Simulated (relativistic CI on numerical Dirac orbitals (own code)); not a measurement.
Slater and spin-orbit integrals, At³⁶⁺

Calculated at this level of theory: Dirac-Coulomb-Breit CI, separate exchange-only KLI orbitals for each configuration, a model potential for QED, unscaled Slater integrals (own radial code, finite nucleus).

Slater integrals F^k, G^k are unscaled and averaged over j, outside the closed core [Ar] 3d10; ζ comes from projecting the Hamiltonian with its Breit term on Σ l·s of the shell.

- 4s2 4p6 4d10 4f3: F^2(4f,4f) = 304770, F^4(4f,4f) = 199300, F^6(4f,4f) = 145960, ζ(4f) = 20350 cm⁻¹; <r>(4f) = 0.3466, <r^2>(4f) = 0.137 (bohr units).
- 4s2 4p6 4d9 4f4: ζ(4d) = 107530, F^2(4f,4f) = 304280, F^4(4f,4f) = 198960, F^6(4f,4f) = 145700, F^2(4d,4f) = 273810, F^4(4d,4f) = 178080, G^1(4d,4f) = 284040, G^3(4d,4f) = 194900, G^5(4d,4f) = 142900, ζ(4f) = 20186 cm⁻¹; <r>(4d) = 0.3676, <r^2>(4d) = 0.1546, <r>(4f) = 0.3471, <r^2>(4f) = 0.1374 (bohr units).
- 4s2 4p6 4d10 4f2 5s: F^2(4f,4f) = 307320, F^4(4f,4f) = 201060, F^6(4f,4f) = 147280, ζ(4f) = 20747, G^3(4f,5s) = 39720 cm⁻¹; <r>(4f) = 0.3442, <r^2>(4f) = 0.135, <r>(5s) = 0.6244, <r^2>(5s) = 0.4351 (bohr units).

Averages of the first 10 configurations, taken without configuration mixing, which lowers the lowest level and can move excited configurations by several eV; other configurations of the list can lie among them:

| Configuration | Parity | States | Average energy above the lowest level (eV) |
| --- | --- | --- | --- |
| 4s2 4p6 4d10 4f3 | odd | 364 | 23.3 |
| 4s2 4p6 4d9 4f4 | even | 10010 | 310.4 |
| 4s2 4p6 4d10 4f2 5s | even | 182 | 292.0 |
| 4s2 4p5 4d10 4f4 | odd | 6006 | 616.2 |
| 4s2 4p6 4d10 4f2 5p | odd | 546 | 394.8 |
| 4s2 4p6 4d10 4f 5s2 | odd | 14 | 574.5 |
| 4s2 4p6 4d10 4f 5s 5p | even | 168 | 673.7 |
| 4s2 4p6 4d10 4f2 5d | even | 910 | 519.7 |
| 4s 4p6 4d10 4f4 | even | 2002 | 870.5 |
| 4s2 4p6 4d9 4f3 5s | odd | 7280 | 576.1 |

The calculation behind this took 4 s of wall time on one thread (processor not recorded).
